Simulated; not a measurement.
All-electron atom: the rubidium ion Rb2+ in [Ar] 3d10 4s2 4p5.

Method: Dirac Kohn-Sham, LDA (Slater exchange, Perdew-Wang correlation), spin-unpolarised, spherical densities, finite nucleus; open shells are shared between the two j in proportion to 2j + 1; Fermi nuclear charge, rms radius 4.2036 fm; computed with a radial shooting solver on a logarithmic mesh with Libxc functionals.

Energy parts (hartree):
total: -2976.69706
kinetic: 3060.48559
electron-nucleus: -7166.05870
Hartree: 1225.50169
exchange-correlation: -96.62563

Orbitals (lengths in bohr, moments of r in powers of bohr; r(90%) holds 90 % of the orbital's charge):
| orbital | occ. | eigenvalue (hartree) | r(90%) | <r^4> | <r^2> | <r> |
|---|---|---|---|---|---|---|
| 1s1/2 | 2 | -552.1369 | 0.0722 | 0.00001239 | 0.002192 | 0.04034 |
| 2s1/2 | 2 | -74.40255 | 0.275 | 0.002410 | 0.03733 | 0.1778 |
| 2p1/2 | 2 | -67.61132 | 0.249 | 0.001636 | 0.02850 | 0.1524 |
| 2p3/2 | 4 | -65.38160 | 0.255 | 0.001786 | 0.02992 | 0.1565 |
| 3s1/2 | 2 | -11.64597 | 0.760 | 0.1425 | 0.3006 | 0.5114 |
| 3p1/2 | 2 | -9.21164 | 0.780 | 0.1578 | 0.3069 | 0.5121 |
| 3p3/2 | 4 | -8.87565 | 0.796 | 0.1708 | 0.3195 | 0.5227 |
| 3d3/2 | 4 | -4.59764 | 0.852 | 0.2331 | 0.3350 | 0.5228 |
| 3d5/2 | 6 | -4.54051 | 0.858 | 0.2396 | 0.3398 | 0.5266 |
| 4s1/2 | 2 | -1.85647 | 2.09 | 8.097 | 2.292 | 1.420 |
| 4p1/2 | 1.66667 | -1.27031 | 2.41 | 14.41 | 2.992 | 1.614 |
| 4p3/2 | 3.33333 | -1.23347 | 2.46 | 15.55 | 3.109 | 1.646 |

The highest occupied level is 4p3/2 at -33.564 eV. Summed over all electrons, <r^2> = 26.06 bohr^2, which gives a Langevin (diamagnetic) susceptibility term of -20.6 x 10^-6 cm^3/mol. The electron density at the nucleus is 5.469e+04 e/bohr^3. The density falls to 0.001 e/bohr^3 at r = 3.41 bohr. For comparison, the ionisation energy in NIST's Atomic Spectra Database is 39.247 eV (semi-empirical). In exact Kohn-Sham theory the highest level is minus the ionisation energy, but local and semilocal functionals leave it too shallow, through self-interaction and a potential that decays too fast; potentials with the right tail come closer.

Beside tabulated values, note that spin-unpolarised runs miss the spin-polarisation part of the exchange energy of open shells.

Cost: the run behind this took 0.1 s of wall time on one thread (processor not recorded).
